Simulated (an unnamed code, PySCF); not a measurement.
Reaction: HI (iodane, SMILES I) → I (doublet) + H (doublet) (the H-I bond breaks)
Each species at its own B3LYP-D3(BJ)/def2-TZVP minimum (unnamed code).

Total energies in hartree (unnamed code). Open shells are spin-unrestricted; no spin-orbit coupling. Cores are frozen in correlated methods (noble-gas shells, and filled d and f shells in the p block). Past Kr the def2 sets carry scalar-relativistic core potentials. For partners of very few electrons the exact lower level stands in for a higher one. Spin-orbit terms, left out, reach several kcal/mol for Br and I, and more for heavier atoms.

```csv
species,HF/def2-TZVPP,CCSD(T)/def2-TZVPP,HF/def2-QZVPP,CCSD(T)/def2-QZVPP,CCSDT(Q)/def2-QZVPP
1: HI (SMILES I),-297.24250,-297.41767,-297.24396,-297.43943,-297.44032
2: I (doublet),-296.65857,-296.79430,-296.65973,-296.81374,-296.81455
3: H (doublet),-0.49981,-0.49981,-0.49998,-0.49998,-0.49998
```

### Question
Work out the bond dissociation energy (enthalpy at 298 K, ideal-gas terms from PySCF's Hessians at B3LYP-D3(BJ)/def2-TZVP) in kcal/mol: take Hartree-Fock from def2-QZVPP, extrapolate the CCSD(T) correlation energy as X^-3 (X = 3, 4), and add CCSDT(Q) - CCSD(T) in def2-QZVPP. The further terms named in the bracket sum to -0.00382 hartree. 1 hartree = 627.51 kcal/mol.

### Answer

Species 1: correlation (64·(-0.19547) - 27·(-0.17517))/37 = -0.21028; step -0.00089; E1 = -297.24396 + (-0.21028) + (-0.00089) = -297.45513
Species 2: correlation (64·(-0.15401) - 27·(-0.13573))/37 = -0.16735; step -0.00081; E2 = -296.65973 + (-0.16735) + (-0.00081) = -296.82789
Species 3: correlation (64·(0.00000) - 27·(0.00000))/37 = 0.00000; step +0.00000; E3 = -0.49998 + (0.00000) + (+0.00000) = -0.49998
-1·E1 +1·E2 +1·E3 -0.00382 = 0.12344 hartree = 77.5 kcal/mol. From measured enthalpies of formation at 298 K: 71.3 kcal/mol (Active Thermochemical Tables 1.112 (ions: stationary electron), as tabulated in the package chemicals). The calculations leave out spin-orbit terms. The composite differs from it by +6.2 kcal/mol; core and spin-orbit terms are not in it. Most of the gap is the missing spin-orbit lowering of the free iodine atom, which makes the real bond easier to break than this composite says.
